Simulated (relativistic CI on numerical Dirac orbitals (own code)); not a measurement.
Inner-shell lines of Bh90+

These numbers are calculated, not measured: Dirac-Coulomb-Breit CI, orbitals from a KLI potential per configuration, QED by a radiative potential, unscaled Slater integrals (own radial code, finite nucleus).

CI space (outside the closed core 2s2 2p6): 1s²3s²3p⁵, 1s3s²3p⁶, 1s3s²3p⁵4p, 1s3s3p⁶4p, 1s²3s3p⁶. Levels of other configurations are missing.

The table holds the strongest lines. The upper levels have an inner-shell vacancy. Auger decay, open to those above the ionisation limit, is not computed, and radiative decays to configurations outside the model are missing too. Absolute energies can be off by a few tenths of a per cent, so close lines can change order. LS names give the leading component, which can be well under half, for lower levels too. Brackets number the levels in order of energy.

```tsv
λ (Å)	Upper	Lower	A (s⁻¹)	gA (s⁻¹)
0.0767735	1s3s²3p⁶ ²S1/2 [4]	1s²3s²3p⁵ ²P°1/2 [2]	1.47e+16	2.94e+16
0.0757066	1s3s²3p⁶ ²S1/2 [4]	1s²3s²3p⁵ ²P°3/2 [1]	3.15e+16	6.31e+16
0.0732369	1s3s²3p⁵4p ²D5/2 [5]	1s²3s²3p⁵ ²P°3/2 [1]	3.37e+15	2.02e+16
0.0732346	1s3s²3p⁵4p ⁴P3/2 [6]	1s²3s²3p⁵ ²P°3/2 [1]	2.51e+15	1.00e+16
0.0732299	1s3s3p⁶4p ⁴P°3/2 [19]	1s²3s3p⁶ ²S1/2 [3]	3.37e+15	1.35e+16
0.073229	1s3s²3p⁵4p ²P1/2 [7]	1s²3s²3p⁵ ²P°3/2 [1]	3.44e+15	6.88e+15
0.0732027	1s3s²3p⁵4p ⁴D3/2 [16]	1s²3s²3p⁵ ²P°1/2 [2]	3.37e+15	1.35e+16
0.0731879	1s3s3p⁶4p ²P°1/2 [21]	1s²3s3p⁶ ²S1/2 [3]	2.25e+15	4.50e+15
0.0731753	1s3s²3p⁵4p ⁴D1/2 [18]	1s²3s²3p⁵ ²P°1/2 [2]	3.23e+15	6.46e+15
0.0728401	1s3s²3p⁵4p ²P3/2 [10]	1s²3s²3p⁵ ²P°3/2 [1]	3.76e+15	1.50e+16
0.0728375	1s3s²3p⁵4p ⁴P5/2 [11]	1s²3s²3p⁵ ²P°3/2 [1]	3.24e+15	1.94e+16
0.0728355	1s3s²3p⁵4p ²P1/2 [12]	1s²3s²3p⁵ ²P°3/2 [1]	6.36e+15	1.27e+16
0.0728316	1s3s²3p⁵4p ²D5/2 [13]	1s²3s²3p⁵ ²P°3/2 [1]	5.14e+15	3.08e+16
0.0728306	1s3s3p⁶4p ²P°3/2 [27]	1s²3s3p⁶ ²S1/2 [3]	5.24e+15	2.10e+16
0.0728289	1s3s²3p⁵4p ²P3/2 [14]	1s²3s²3p⁵ ²P°3/2 [1]	4.67e+15	1.87e+16
0.0728281	1s3s3p⁶4p ²P°1/2 [28]	1s²3s3p⁶ ²S1/2 [3]	8.39e+15	1.68e+16
0.0728036	1s3s²3p⁵4p ²D3/2 [23]	1s²3s²3p⁵ ²P°1/2 [2]	4.40e+15	1.76e+16
0.0728024	1s3s²3p⁵4p ²P1/2 [24]	1s²3s²3p⁵ ²P°1/2 [2]	8.40e+15	1.68e+16
0.0727926	1s3s3p⁶4p ²P°3/2 [29]	1s²3s3p⁶ ²S1/2 [3]	3.17e+15	1.27e+16
0.0727833	1s3s²3p⁵4p ²D3/2 [25]	1s²3s²3p⁵ ²P°1/2 [2]	3.99e+15	1.60e+16
```

Timing: the calculation behind this took 0.24 s of wall time on one thread (processor not recorded).
